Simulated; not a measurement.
Values are calculated unless marked as measured or tabulated.
Bk83+, 14 electrons, occupied as [Ne] 3s2 3p2. Level of theory: scalar-relativistic Kohn-Sham, LDA (Slater exchange, VWN5 correlation), spin-polarised, spherical densities, finite nucleus; open shells are filled with parallel spins first (spin-orbit coupling, left out, can overturn this in heavy ions); Fermi nuclear charge, rms radius 5.82 fm (estimated from 0.836 A^(1/3) + 0.57 fm) (a radial shooting solver on a logarithmic mesh with Libxc functionals).

Normalised radial functions P(r) = r R(r), r in bohr:

```
   r/bohr * 2s up, o 2s down, + 2p up (the largest magnitude, 4.51, reaches the edge; | marks zero, & curves that meet)
0.0006419                             +     &
0.0007903                             +      &
0.0009808                             +       &
 0.001217                             +        &
 0.001499                             |+        &
  0.00186                             |+          &
 0.002309                             |+           &
 0.002842                             |+            &
 0.003528                             | +            &
 0.004378                             |  +           &
  0.00539                             |   +          &
  0.00669                             |    +        &
 0.008303                             |      +    &
  0.01022                             |        &
  0.01269                             |    &      +
  0.01575                            &|              +
  0.01939                     &       |                  +
  0.02406              &              |                     +
  0.02986        &                    |                        +
  0.03677   &                         |                         +
  0.04563  &                          |                        +
  0.05664    &                        |                     +
  0.06973         &                   |                 +
  0.08654                &            |           +
   0.1074                      &      |      +
   0.1322                          &  |  +
   0.1641                            &|+
   0.2037                             &
   0.2508                             &
   0.3113                             &
   0.3863                             &
```

2s up: eigenvalue -33109 eV, 1 radial node at r = 0.0152 bohr, <r> = 0.0524 bohr, 90 % of the charge inside 0.0819 bohr. 2s down: eigenvalue -33099 eV, 1 radial node at r = 0.0152 bohr, <r> = 0.0524 bohr, 90 % of the charge inside 0.0819 bohr. 2p up: eigenvalue -28482 eV, 0 radial nodes, <r> = 0.0493 bohr, 90 % of the charge inside 0.0806 bohr.

Time and hardware: the run behind this took 0.11 s of wall time on one thread (processor not recorded).
